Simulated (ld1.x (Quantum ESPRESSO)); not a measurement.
## LDA (PZ) ultrasoft dataset for cobalt (Co), scalar-relativistic all-electron reference.

Co (Z = 27), ultrasoft, made with ld1.x (Quantum ESPRESSO) 7.5 (LDA (PZ), scalar-relativistic). Core [Ar], reference 3d7 4s1 4p0 (charge +1). Waves: 4s (bound): rcut 1.75, rcutus 2.15 bohr; 4s channel at 3.8 Ry: rcut 1.75, rcutus 2.15 bohr; 4p (bound, empty): rcut 2.50, rcutus 2.70 bohr; 4p channel at 3.5 Ry: rcut 2.50, rcutus 2.70 bohr; 3d (bound): rcut 1.30, rcutus 1.50 bohr; 3d channel at -0.25 Ry: rcut 1.30, rcutus 1.50 bohr. Local part: all-electron potential smoothed inside 1.30 bohr (lloc = -1). Core correction: a·sin(br)/r model core inside 1.55 bohr. Augmentation charge: PSQ, inside the norm-conserving radii.

All-electron outer shells of the reference configuration (LDA (PZ), scalar-relativistic, ld1.x):

```csv
shell,level (eV),outermost node (bohr),outermost maximum (bohr)
3p,-74.42,0.28,0.68
3d,-17.28,–,0.66
4s,-13.08,0.96,2.18
4p,-7.68,1.04,2.73
```

Problem. Estimate the cutoffs (Ry, on a coarse ladder) from which the occupation-weighted sum of valence levels, in a spherical-Bessel basis at the reference potential, stays within 10 and 1 mRy of its value at 400 Ry.

Solution. 50 Ry and 80 Ry.

Problem. What does a ghost test show?

Solution. Ghost state, extra bound levels that the all-electron valence spectrum of the same l lacks: s at -23.6 eV. A true bound ghost makes a file unfit for plane-wave use.

Problem. Is the overlap operator S = 1 + Σ q|β⟩⟨β| positive definite (Bessel basis up to 400 Ry)?

Solution. Yes: its lowest eigenvalue is 0.66 (s channel).

Problem. Which valence shell sets the plane-wave cutoff?

Solution. 3d: its level needs 50 Ry to come within 1 mRy, against 8 Ry for 4s.

Problem. Tests: 3d7 4s2 4p0; 3d7 4s0 4p0; 3d6 4s0 4p0; 3d7 4s1 4p1; 3d5 4s0 4p0; 3d8 4s1 4p0; 3d8 4s0 4p0. Which has the largest error in its energy relative to the reference configuration, and how large is it?

Solution. 3d5 4s0 4p0, with -890 meV (all-electron minus pseudo) on +108.92 eV.

Timing: the calculation behind this took 1.4 s on one thread (processor not recorded).
